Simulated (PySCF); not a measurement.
C3H3N2, doublet, at a GFN2-xTB geometry.

Here is a job for PySCF.
```python
from pyscf import gto, scf, dft, solvent

mol = gto.M(
    atom='''
C     0.507063   -1.037653    0.082046
N    -0.768891   -0.961573    0.120872
C    -1.062533    0.372446    0.002425
C     0.098459    1.082365   -0.108291
N     1.115617    0.149898   -0.054888
H    -2.078682    0.710975    0.006453
H     0.290703    2.130380   -0.216653
H     2.102959    0.337426   -0.108773
''',
    basis='6-31g',
    charge=0,
    spin=1,
    verbose=4,
)

mf = dft.UKS(mol)
mf.xc = 'b3lyp'
mf = mf.PCM()
mf.with_solvent.method = 'IEF-PCM'
mf.with_solvent.eps = 32.613
mf.kernel()
```

Task: What is the computed number of basis functions (B3LYP/6-31G, IEF-PCM(methanol) (PySCF))?

Result: 51

Task: Predict the nuclear repulsion energy from B3LYP/6-31G, IEF-PCM(methanol).

Result: 155.8346 Eh

Task: What is the computed Mulliken (on the basis functions themselves) charges in atom order (B3LYP/6-31G, IEF-PCM(methanol))?

Result: C1 0.36, N2 -0.45, C3 -0.10, C4 0.08, N5 -0.66, H6 0.18, H7 0.20, H8 0.39

Task: What is the computed <S^2> (B3LYP/6-31G, IEF-PCM(methanol))?

Result: 0.756

Task: Estimate the dipole moment that B3LYP/6-31G, IEF-PCM(methanol) returns for this input.

Result: 5.09 D

Task: Predict the HOMO energy from B3LYP/6-31G, IEF-PCM(methanol).

Result: -6.48 eV

These values belong to the state on which the SCF converged, which isn't shown to be the lowest.

Task: Roughly what does it cost on one core?

Result: about 40 core-seconds (a rough figure).
